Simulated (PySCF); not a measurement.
CH₃FOZn, singlet, at a GFN2-xTB geometry (such geometries of metal compounds can be far from the true shape).

PySCF was given this input:
```python
from pyscf import gto, scf, dft, tdscf

mol = gto.Mole()
mol.atom = '''
    Zn   -0.478321    0.273589    0.069626
    F    -1.090672    0.381005    1.654661
    O     0.999043   -0.541931   -0.327150
    C     1.723892   -0.783496   -1.498569
    H     2.068143    0.138339   -1.975468
    H     2.598855   -1.357243   -1.174470
    H     1.162975   -1.381399   -2.222174
'''
mol.basis = '6-31g'
mol.charge = 0
mol.spin = 0
mol.verbose = 4
mol.build()

mf = dft.RKS(mol)
mf.xc = 'b3lyp'
mf.kernel()
td = mf.TDDFT()
td.nstates = 10
td.kernel()
td.analyze()
```

Question: What does this run give for the six lowest excitation energies, dipole moment, lowest excitation energy found, total energy, HOMO-LUMO gap, HOMO energy?

Answer: 
```
Item                                                           Result
------------------------------  -------------------------------------
six lowest excitation energies  3.16, 4.31, 4.81, 5.12, 6.13, 6.66 eV
dipole moment                                                  4.37 D
lowest excitation energy found                                3.16 eV
total energy                                            -1994.0487 Ha
HOMO-LUMO gap                                                 4.43 eV
HOMO energy                                                  -7.20 eV
```
